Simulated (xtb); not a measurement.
Here is a job for xtb.
```
$ xtb mol.xyz --gfn 2 --uhf 1 --etemp 3000 --json

# file mol.xyz
4

O      0.96524299    -0.68266293    -0.07297714
C      0.27215273     0.25895493     0.16812286
O     -0.97929832     0.51321904    -0.00094281
H     -1.52047372    -0.19817851    -0.41737758
```

Problem. What does this run give for the total energy (a free energy at this electronic temperature), partial charges in atom order, dipole moment?

Solution. 
```yaml
total energy (a free energy at this electronic temperature): -10.694779 Ha
partial_charges_in_atom_order: O1 -0.30, C2 0.28, O3 -0.30, H4 0.32
dipole_moment: 2.55 D
```
